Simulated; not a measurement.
Reaction (redistribution): `[SiH3][SiH2][SnH3]` + `C=CO[Si](F)(F)F` → `C=CO[SiH2][SiH3]` + `F[Si](F)(F)[SnH3]`

Gas-phase electronic energies from the program, PBE0-D4/def2-TZVP geometries. CCSD(T)/CBS adds triple-zeta CCSD(T) − MP2 to the extrapolated MP2 energy (def2 sets, frozen cores). DFT in def2-TZVPP. B3LYP here is the variant with VWN-RPA as its local correlation; programs differ in this. def2 core potentials past Kr. For Sn outer-core shells are correlated without core-valence functions, which leaves a few kJ/mol of doubt a bond. Each species was taken in one conformer, which may not be the lowest.

`[SiH3][SiH2][SnH3]`:

Z-matrix (Å, degrees):
```
Si
Si 1 2.336
H 1 1.488 2 109.5
H 1 1.488 2 111.6 3 120.5
H 1 1.488 2 109.5 3 -119.0
Sn 2 2.562 1 110.5 3 59.6
H 2 1.489 1 110.0 3 -179.9
H 2 1.489 1 110.0 3 -61.0
H 6 1.708 2 110.3 1 -59.7
H 6 1.708 2 110.3 1 59.7
H 6 1.708 2 111.4 1 -180.0
```

`C=CO[Si](F)(F)F`:

```xyz
10

C     0.845   -0.730    1.217
C     0.475    0.527    1.047
O    -0.227    1.022   -0.013
Si   -0.801    0.273   -1.316
F    -1.524    1.353   -2.187
F     0.338   -0.388   -2.169
F    -1.829   -0.853   -0.947
H     1.401   -0.999    2.104
H     0.616   -1.515    0.506
H     0.705    1.310    1.760
```

`C=CO[SiH2][SiH3]`:

```xyz
13

C     2.018   -0.860   -1.653
C     0.807   -0.398   -1.382
O    -0.049   -1.031   -0.544
Si   -1.367   -0.316    0.170
Si   -0.735    1.054    1.966
H     2.649   -0.327   -2.350
H     2.390   -1.769   -1.197
H     0.427    0.514   -1.842
H    -2.230   -1.436    0.617
H    -2.093    0.496   -0.850
H    -1.952    1.659    2.573
H     0.155    2.147    1.489
H    -0.018    0.267    3.004
```

`F[Si](F)(F)[SnH3]`:

Cartesian coordinates in Å:
```
F 1.354 0.688 -1.813
Si 0.777 -0.456 -0.883
F 2.021 -1.203 -0.252
F 0.053 -1.495 -1.833
Sn -0.796 0.466 0.904
H -2.097 1.255 0.144
H -1.372 -0.822 1.853
H 0.060 1.567 1.879
```

CCSD(T)/CBS gives +0.58 eV.

Another level gave +0.59 eV. Which?
A. PBE/def2-TZVPP
B. B3LYP-D4/def2-TZVPP
C. PBE0-D4/def2-TZVPP
D. HF/def2-TZVPP

D. HF/def2-TZVPP 0.59, B3LYP-D4 0.48, PBE 0.43, PBE0-D4 0.55 eV.

Largest T1 diagnostic among the species: 0.014.

The D4 term adds +0.04 eV with B3LYP and +0.02 eV with PBE0; it sums over pairs of atoms, weighted by their polarisabilities, and B3LYP, whose exchange is more repulsive, gets the larger term. From PBE to PBE0 (25 % exact exchange), in def2-TZVPP and without D4, ΔE moves by +0.09 eV.

CCSD(T)/CBS has its own doubt, a few kJ/mol and more with outer-core shells, so smaller differences from it don't rank the levels.

Wall times of runs on species here (8 to 13 atoms): PBE0-D4/def2-TZVPP single point (4 runs), 2.6 to 6.5 s each on 2 to 4 threads; B3LYP-D4/def2-TZVPP single point (4 runs), 4.1 to 11 s each on 2 to 4 threads; PBE0-D4/def2-TZVP relaxation (4 runs), 15 s to 1.9 min each on 2 to 4 threads, plus one NVIDIA H100 GPU for one of the runs; PBE0-D4/def2-TZVP vibrational analysis (3 runs), 1.8 to 3.8 min each on 4 threads; CCSD(T)/def2-TZVPP single point (4 runs), 12 s to 4 min each on 2 to 4 threads, plus one NVIDIA H100 GPU for one of the runs. They ran on various AMD EPYC and Arm Neoverse processors (where recorded). Some hosts and some GPUs were shared, and the program was a development build.
